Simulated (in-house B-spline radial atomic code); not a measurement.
**The protactinium ion Pa⁵⁺: [Xe] 4f14 5d9 6s2 6p6 8p1 (an excited or competing configuration)**

All numbers are computed (Dirac-Hartree-Fock, average of configuration; Fermi nucleus of rms radius 5.69952 fm) with an all-electron radial atomic-structure program (B-spline basis), not measured.

Effective charges: Z_r = [3n² - l(l+1)]/(2<r>) from the radius, Z_e = n√(-2ε) from the energy, and Slater's rules. Values are occupation-weighted means over j. An effective charge above Z reflects the relativistic contraction of the inner shells.

```
shell  electrons   ε (eV)  <r> (bohr)     Z_r    Z_e  Slater
   1s          2  -113490     0.01388  108.08  91.33   90.70
   2s          2   -21355     0.05748  104.39  79.24   86.85
   2p          6   -18140     0.05337   93.68  73.03   86.85
   3s          2  -5509.6      0.1495   90.33  60.37   79.75
   3p          6  -4587.4      0.1527   81.88  55.09   79.75
   3d         10  -3634.2      0.1404   74.81  49.03   69.85
   4s          2  -1493.9      0.3254   73.75  41.91   63.25
   4p          6  -1183.4      0.3474   66.21  37.30   63.25
   4d         10  -823.52      0.3634   57.79  31.12   51.85
   4f         14  -457.01      0.3616   49.79  23.18   40.45
   5s          2  -398.51      0.6827   54.93  27.06   33.35
   5p          6  -297.73      0.7586   48.11  23.39   33.35
   5d          9   -175.8      0.8888   38.82  17.97   20.20
   6s          2  -117.16        1.44   37.51  17.61   14.10
   6p          6  -86.104       1.654   32.04  15.09   14.10
   8p          1  -21.842       5.566   17.07  10.14    6.00
```

The least bound orbital is 8p3/2 at -21.45 eV, and it is also the most diffuse (<r> = 5.666 bohr). The part-filled 5d shell lies below the filled 6p shell in orbital energy.

Spin-orbit splittings of the orbital energies (j = l + 1/2 above j = l - 1/2 when positive): 2p 3629 eV, 3p 842.7 eV, 3d 170.6 eV, 4p 221.3 eV, 4d 41.14 eV, 4f 10.47 eV, 5p 52.23 eV, 5d 8.045 eV, 6p 11.52 eV, 8p 1.173 eV.

For the 1s electron the small component carries 12.4 % of the norm, the zero-frequency Breit interaction raises the level by 491.8 eV, self-energy by 334.9 eV, and vacuum polarisation lowers it by 82.2 eV.

The density falls to 0.001 bohr⁻³ at 3.351 bohr; Σ<r²> = 75.346 bohr² gives, by the non-relativistic formula and without the paramagnetism of open shells, a Langevin diamagnetic susceptibility of -59.67×10⁻⁶ cm³/mol.

Time and hardware: the calculation behind this took 1.8 s of wall time on one thread (processor not recorded).
